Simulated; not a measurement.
Consider the cleavage of the Ge–Ge bond: `[F][GeH2][GeH3]` + `[CH3][Zn][TeH]` → `[CH3][Zn][Te][GeH2][F]` + GeH₄.

Calculated with an electronic-structure code (gas phase, PBE0-D4/def2-TZVP geometries, no zero-point term in ΔE). CBS: MP2 limit from def2 TZ/QZ plus the TZ coupled-cluster correction, frozen cores. Functionals use def2-TZVPP. B3LYP here is the variant with VWN-RPA as its local correlation; programs differ in this. HSE06 is defined as in plane-wave codes. Elements past krypton have def2 core potentials. For Ge, Te outer-core shells are correlated without core-valence functions, which leaves a few kJ/mol of doubt a bond. Scalar relativity is left out up to krypton. One conformer a species, not always the lowest.

`[F][GeH2][GeH3]`:

Cartesian coordinates in Å:
```
F -1.231 1.844 -0.745
Ge -0.756 0.745 0.531
Ge 0.800 -0.828 -0.459
H -0.140 1.631 1.627
H -2.064 0.104 1.028
H 0.109 -1.601 -1.590
H 1.266 -1.819 0.621
H 2.017 -0.075 -1.013
```

`[CH3][Zn][TeH]`:

Cartesian coordinates in Å:
```
C 0.521 0.866 -0.963
Zn -0.369 -0.074 0.486
Te -1.512 -1.276 2.347
H 1.183 1.640 -0.569
H 1.119 0.169 -1.554
H -0.212 1.336 -1.622
H -0.730 -2.662 1.875
```

`[CH3][Zn][Te][GeH2][F]`:

Z-matrix (Å, degrees):
```
C
Zn 1 1.945
H 1 1.092 2 109.2
H 1 1.091 2 111.0 3 120.1
H 1 1.092 2 110.5 3 -119.5
Te 2 2.541 1 168.7 3 -166.6
Ge 6 2.513 2 78.6 1 179.8
F 7 1.788 6 100.4 2 -0.0
H 7 1.537 6 116.8 2 -111.7
H 7 1.537 6 116.8 2 111.7
```

GeH₄:

Cartesian coordinates in Å:
```
Ge 0.000 0.000 0.000
H -0.618 0.686 1.225
H -0.914 0.203 -1.215
H 0.155 -1.501 0.278
H 1.377 0.612 -0.288
```

```json
{"level": "PBE-D4", "ΔE (kJ/mol)": "-55.9", "difference from CCSD(T)/CBS": "7.9"}
{"level": "revPBE-D4", "ΔE (kJ/mol)": "-55.8", "difference from CCSD(T)/CBS": "8.0"}
{"level": "BLYP-D4", "ΔE (kJ/mol)": "-54.0", "difference from CCSD(T)/CBS": "9.8"}
{"level": "r2SCAN-D4", "ΔE (kJ/mol)": "-63.3", "difference from CCSD(T)/CBS": "0.5"}
{"level": "B3LYP-D4", "ΔE (kJ/mol)": "-57.6", "difference from CCSD(T)/CBS": "6.2"}
{"level": "r2SCANh-D4", "ΔE (kJ/mol)": "-64.0", "difference from CCSD(T)/CBS": "-0.2"}
{"level": "r2SCAN0-D4", "ΔE (kJ/mol)": "-65.0", "difference from CCSD(T)/CBS": "-1.2"}
{"level": "HSE06-D4", "ΔE (kJ/mol)": "-59.8", "difference from CCSD(T)/CBS": "4.0"}
{"level": "BHLYP-D4", "ΔE (kJ/mol)": "-64.9", "difference from CCSD(T)/CBS": "-1.1"}
{"level": "CAM-B3LYP-D4", "ΔE (kJ/mol)": "-57.6", "difference from CCSD(T)/CBS": "6.2"}
{"level": "ωB97X-V", "ΔE (kJ/mol)": "-61.3", "difference from CCSD(T)/CBS": "2.5"}
{"level": "ωB97M-V", "ΔE (kJ/mol)": "-63.6", "difference from CCSD(T)/CBS": "0.2"}
{"level": "B2PLYP", "ΔE (kJ/mol)": "-57.8", "difference from CCSD(T)/CBS": "6.0"}
{"level": "PBE-QIDH", "ΔE (kJ/mol)": "-64.1", "difference from CCSD(T)/CBS": "-0.3"}
{"level": "PBE", "ΔE (kJ/mol)": "-51.3", "difference from CCSD(T)/CBS": "12.5"}
{"level": "BLYP", "ΔE (kJ/mol)": "-44.9", "difference from CCSD(T)/CBS": "18.9"}
{"level": "r2SCAN", "ΔE (kJ/mol)": "-62.2", "difference from CCSD(T)/CBS": "1.6"}
{"level": "PBE0", "ΔE (kJ/mol)": "-55.7", "difference from CCSD(T)/CBS": "8.1"}
{"level": "B3LYP", "ΔE (kJ/mol)": "-50.1", "difference from CCSD(T)/CBS": "13.7"}
{"level": "r2SCANh", "ΔE (kJ/mol)": "-62.7", "difference from CCSD(T)/CBS": "1.1"}
{"level": "r2SCAN0", "ΔE (kJ/mol)": "-63.6", "difference from CCSD(T)/CBS": "0.2"}
{"level": "HSE06", "ΔE (kJ/mol)": "-55.8", "difference from CCSD(T)/CBS": "8.0"}
{"level": "BHLYP", "ΔE (kJ/mol)": "-56.7", "difference from CCSD(T)/CBS": "7.1"}
{"level": "CAM-B3LYP", "ΔE (kJ/mol)": "-53.2", "difference from CCSD(T)/CBS": "10.6"}
{"level": "LC-ωPBE", "ΔE (kJ/mol)": "-56.2", "difference from CCSD(T)/CBS": "7.6"}
{"level": "RPA@PBE/def2-TZVPP", "ΔE (kJ/mol)": "-58.1", "difference from CCSD(T)/CBS": "5.7"}
{"level": "MP2/def2-SVP", "ΔE (kJ/mol)": "-83.3", "difference from CCSD(T)/CBS": "-19.5"}
{"level": "CCSD/def2-SVP", "ΔE (kJ/mol)": "-75.4", "difference from CCSD(T)/CBS": "-11.6"}
{"level": "CCSD(T)/def2-SVP", "ΔE (kJ/mol)": "-77.4", "difference from CCSD(T)/CBS": "-13.6"}
{"level": "HF/def2-TZVPP", "ΔE (kJ/mol)": "-60.6", "difference from CCSD(T)/CBS": "3.2"}
{"level": "MP2/def2-TZVPP", "ΔE (kJ/mol)": "-67.7", "difference from CCSD(T)/CBS": "-3.9"}
{"level": "SCS-MP2/def2-TZVPP", "ΔE (kJ/mol)": "-64.3", "difference from CCSD(T)/CBS": "-0.5"}
{"level": "CCSD/def2-TZVPP", "ΔE (kJ/mol)": "-57.5", "difference from CCSD(T)/CBS": "6.3"}
{"level": "CCSD(T)/def2-TZVPP", "ΔE (kJ/mol)": "-60.2", "difference from CCSD(T)/CBS": "3.6"}
{"level": "HF/def2-QZVPP", "ΔE (kJ/mol)": "-59.9", "difference from CCSD(T)/CBS": "3.9"}
{"level": "MP2/def2-QZVPP", "ΔE (kJ/mol)": "-69.4", "difference from CCSD(T)/CBS": "-5.6"}
{"level": "SCS-MP2/def2-QZVPP", "ΔE (kJ/mol)": "-65.8", "difference from CCSD(T)/CBS": "-2.0"}
{"level": "HF/CBS(def2)", "ΔE (kJ/mol)": "-59.8", "difference from CCSD(T)/CBS": "4.0"}
{"level": "MP2/CBS(def2)", "ΔE (kJ/mol)": "-71.2", "difference from CCSD(T)/CBS": "-7.4"}
{"level": "CCSD/CBS(def2)", "ΔE (kJ/mol)": "-61.0", "difference from CCSD(T)/CBS": "2.8"}
{"level": "CCSD(T)/CBS", "ΔE (kJ/mol)": "-63.8", "difference from CCSD(T)/CBS": "0"}
```

Largest T1 diagnostic among the species: 0.013.

The D4 term adds −7.5 kJ/mol with B3LYP and −4.0 kJ/mol with PBE0; it sums over pairs of atoms, weighted by their polarisabilities, and B3LYP, whose exchange is more repulsive, gets the larger term. From PBE to PBE0 (25 % exact exchange), in def2-TZVPP and without D4, ΔE moves by −4.4 kJ/mol.

CCSD(T)/CBS has its own doubt, a few kJ/mol and more with outer-core shells, so smaller differences from it don't rank the levels.

Wall-clock times of runs on species here (5 to 10 atoms): revPBE-D4/def2-TZVPP single point (4 runs), 0.65 to 1.9 s each on 2 to 4 threads, plus one NVIDIA H100 GPU for one of the runs; PBE0-D4/def2-TZVPP single point (4 runs), 0.7 to 1.9 s each on 2 to 4 threads, plus one NVIDIA H100 GPU for one of the runs; B3LYP-D4/def2-TZVPP single point (4 runs), 0.95 to 2.8 s each on 2 to 4 threads, plus one NVIDIA H100 GPU for one of the runs; r2SCANh-D4/def2-TZVPP single point (4 runs), 1.2 to 3.1 s each on 2 to 4 threads, plus one NVIDIA H100 GPU for one of the runs; PBE0-D4/def2-TZVP relaxation (4 runs), 2.5 to 21 s each on 2 to 4 threads, plus one NVIDIA H100 GPU for one of the runs; PBE0-D4/def2-TZVP vibrational analysis (4 runs), 17 to 82 s each on 2 to 4 threads, plus one NVIDIA H100 GPU for one of the runs. They ran on AMD EPYC 7R13 or Arm Neoverse V2 (where recorded). Some hosts and some GPUs were shared, and the program was a development build.
